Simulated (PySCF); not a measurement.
Computed with B3LYP-D3(BJ)/def2-TZVP in PySCF. Isolated molecules, 0 K electronic values unless said otherwise. B3LYP has the VWN-RPA correlation part, as in Gaussian. Excitations are Tamm–Dancoff values on a coarser integration grid. The basis has no diffuse functions, so Rydberg states are missing or too high.

Reference species (SMILES): `C#CC(C)C` (neutral, multiplicity 1).

```json
{
 "HOMO": "-7.43 eV",
 "S1 excitation (TDA)": "6.64 eV"
}
```

Changed species: `CC1(C=C1)C`.

Predict the effect on the HOMO and S1 excitation (TDA).

the HOMO increases by 0.45 eV, to -6.98 eV; the S1 excitation (TDA) falls by 0.73 eV, to 5.91 eV.
